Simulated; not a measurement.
Reactions of ClFH6Si3 (`F[SiH](Cl)[SiH2][SiH3]`).

Computed with an electronic-structure code on PBE0-D4/def2-TZVP structures; ΔE is electronic, products minus reactants. CCSD(T)/CBS is the MP2 limit (def2-TZVPP, def2-QZVPP) plus CCSD(T) − MP2 in def2-TZVPP, frozen cores. This one scheme is used for every species. DFT in def2-TZVPP. For Br, Se outer-core shells are correlated without core-valence functions, which leaves a few kJ/mol of doubt a bond. Scalar relativity is left out up to krypton. One conformer a species, not always the lowest.

| reaction | ωB97M-V (kJ/mol) | ωB97X-V (kJ/mol) |
| --- | --- | --- |
| `F[SiH](Cl)[SiH2][SiH3]` + `N=CCF` → `N=CC[SiH2][SiH3]` + `F[SiH](F)Cl` | -234 | -223 |
| `F[SiH](Cl)[SiH2][SiH3]` + HBr → `[SiH3][SiH2]Br` + `F[SiH2]Cl` | -93 | -88 |
| `F[SiH](Cl)[SiH2][SiH3]` + HCl → `F[SiH](Cl)Cl` + `[SiH3][SiH3]` | -107 | -102 |
| `F[SiH](Cl)[SiH2][SiH3]` + `COB(O)Br` → `OB(Br)O[SiH3]` + `C[SiH2][SiH](F)Cl` | -179 | -170 |
| `F[SiH](Cl)[SiH2][SiH3]` → `F[SiH2][SiH3]` + `[SiH]Cl` | 207 | 227 |
| `F[SiH](Cl)[SiH2][SiH3]` + H₂ → `F[SiH]([SiH3])Cl` + SiH₄ | -17 | -15 |
| `F[SiH](Cl)[SiH2][SiH3]` + `CC[SeH]` → `CC[Se][SiH3]` + `F[SiH]([SiH3])Cl` | -52 | -48 |
| `F[SiH](Cl)[SiH2][SiH3]` → `[SiH3][SiH2]Cl` + `F[SiH]` | 206 | 226 |
| `F[SiH](Cl)[SiH2][SiH3]` + `BNC` → `BN(C)[SiH2][SiH3]` + `F[SiH2]Cl` | -35 | -29 |
| `F[SiH](Cl)[SiH2][SiH3]` + BH₃ → `B[SiH2][SiH3]` + `F[SiH2]Cl` | 8 | 11 |

Give the CCSD(T)/CBS values in the same order. (Best estimate.)

The program gave: -239, -92, -101, -178, 217, -12, -52, 217, -34, 9 kJ/mol.

Largest T1 diagnostic: 0.015, for `F[SiH]`.

Wall times of runs on species here (2 to 15 atoms): PBE0-D4/def2-TZVPP single point (26 runs), 0.05 to 4.9 s each on 2 to 4 threads; PBE0-D4/def2-TZVP vibrational analysis (23 runs), 0.15 s to 4.5 min each on 2 to 4 threads, plus one NVIDIA H100 GPU for one of the runs. They ran on various AMD EPYC and Arm Neoverse processors (where recorded). Some hosts and some GPUs were shared, and the program was a development build.
